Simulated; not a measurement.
```yaml
crystal:
  periodic: [false, false, false]
  atoms:
    - {symbol: C, position_ang: [-1.570917, 0.312128, 1.149134]}
    - {symbol: Al, position_ang: [0.010701, 0.049435, -0.010107]}
    - {symbol: Ga, position_ang: [2.322304, 0.572751, 0.710629]}
    - {symbol: B, position_ang: [-0.374180, -0.642228, -2.064007]}
    - {symbol: Cl, position_ang: [-0.210316, -2.401192, -2.258530]}
    - {symbol: H, position_ang: [-1.360854, 0.619536, 2.039661]}
    - {symbol: D, position_ang: [-2.183752, -0.632938, 1.078165]}
    - {symbol: H, position_ang: [-2.242683, 1.095249, 0.583385]}
    - {symbol: H, position_ang: [3.210631, -0.600152, 1.383919]}
    - {symbol: H, position_ang: [3.032431, 1.858069, 0.523488]}
    - {symbol: H, position_ang: [-0.508207, -0.145814, -3.145724]}
basis:
  gaussian: {orbitals: 6-31G}
hamiltonian: {xc: {name: wPBEh}}
output: {forces: true}
```

```sh
$ dft run in.yaml --threads 4 --pin off --events-out ev --progress --plain --max-ram 10444MiB
```

Output, abridged:

```
Error: YAML parse error: error: line 10 column 16: `D` is not an element symbol (H … Og, case-exact)
 8 |     - {symbol: Cl, position_ang: [-0.210316, -2.401192, -2.258530]}
 9 |     - {symbol: H, position_ang: [-1.360854, 0.619536, 2.039661]}
10 |     - {symbol: D, position_ang: [-2.183752, -0.632938, 1.078165]}
11 |     - {symbol: H, position_ang: [-2.242683, 1.095249, 0.583385]}
12 |     - {symbol: H, position_ang: [3.210631, -0.600152, 1.383919]}
```

What is wrong with this run?

An element symbol is wrong. The input was rejected before any iteration.
